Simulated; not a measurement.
The numbers below are computed, except where a source is named.
Ionisation ladder of thulium, from Tm XLV to Tm LXVI. Each ion is in the ground configuration listed by NIST, and IE = E(next ion) - E(this ion). Level of theory: non-relativistic Kohn-Sham, LDA (Slater exchange, Perdew-Wang correlation), spin-unpolarised, spherical densities, point nucleus; relativity is left out, which matters for an element this heavy (a radial shooting solver on a logarithmic mesh with Libxc functionals).

species    configuration  E (hartree)  IE, Delta-SCF (eV)  -e(HOMO) (eV)  HOMO  <r> HOMO (bohr)  IE, NIST (eV)    kind  error (eV)
Tm XLV          [Ar] 3d7  -11485.1854              3669.6         3609.6    3d            0.190           3653  theory       +16.6
Tm XLVI         [Ar] 3d6  -11350.3317              3790.5         3729.8    3d            0.189           3775  theory       +15.5
Tm XLVII        [Ar] 3d5  -11211.0350              3912.7         3851.4    3d            0.187           3895  theory       +17.7
Tm XLVIII       [Ar] 3d4  -11067.2441              4036.4         3974.4    3d            0.186           4075  theory       -38.6
Tm XLIX         [Ar] 3d3  -10918.9088              4161.4         4098.7    3d            0.184           4199  theory       -37.6
Tm L            [Ar] 3d2  -10765.9802              4287.7         4224.3    3d            0.183           4335  theory       -47.3
Tm LI           [Ar] 3d1  -10608.4104              4415.2         4351.3    3d            0.181           4461  theory       -45.8
Tm LII              [Ar]  -10446.1536              4756.7         4701.2    3p            0.209           4812  theory       -55.3
Tm LIII     [Ne] 3s2 3p5  -10271.3478              4868.2         4812.3    3p            0.207           4922  theory       -53.8
Tm LIV      [Ne] 3s2 3p4  -10092.4465              4980.1         4924.0    3p            0.206           5044  theory       -63.9
Tm LV       [Ne] 3s2 3p3   -9909.4319              5092.4         5036.2    3p            0.205           5157  theory       -64.6
Tm LVI      [Ne] 3s2 3p2   -9722.2902              5204.9         5148.6    3p            0.204           5527  theory      -322.1
Tm LVII     [Ne] 3s2 3p1   -9531.0145              5317.2         5261.1    3p            0.203           5656  theory      -338.8
Tm LVIII        [Ne] 3s2   -9335.6093              5544.3         5492.5    3s            0.215           5901  theory      -356.7
Tm LIX          [Ne] 3s1   -9131.8597              5644.2         5595.6    3s            0.214           6023  theory      -378.8
Tm LX               [Ne]   -8924.4409             13239.3        13088.3    2p           0.0773          13347  theory      -107.7
Tm LXI      [He] 2s2 2p5   -8437.9069             13542.5        13390.6    2p           0.0769          13651  theory      -108.5
Tm LXII     [He] 2s2 2p4   -7940.2303             13847.2        13694.6    2p           0.0764          13988  theory      -140.8
Tm LXIII    [He] 2s2 2p3   -7431.3553             14153.0        14000.0    2p           0.0759          14300  theory      -147.0
Tm LXIV     [He] 2s2 2p2   -6911.2429             14459.1        14306.1    2p           0.0755          15663  theory     -1203.9
Tm LXV      [He] 2s2 2p1   -6379.8806             14764.2        14612.0    2p           0.0750          16036  theory     -1271.8
Tm LXVI         [He] 2s2   -5837.3066             15190.3        15066.0    2s           0.0889          16510  theory     -1319.7

Reference values: NIST Atomic Spectra Database (exp. = measured, semi-emp. = semi-empirical, theory = theoretical value adopted there). The ionisation energy per charge of the ion left behind rises most, in proportion, at Tm LX ([Ne]), from 95.664 to 220.65 eV. Relativity is left out here, which matters for elements this heavy. Spin polarisation and multiplet splitting are left out, so open shells lie too high by an amount that depends on their filling.

Beside tabulated values, note that spin-unpolarised runs miss the spin-polarisation part of the exchange energy of open shells.

Cost: 23 timed runs behind this needed 0.02 to 0.07 s of wall time each (median 0.05 s), on one thread (processor not recorded).
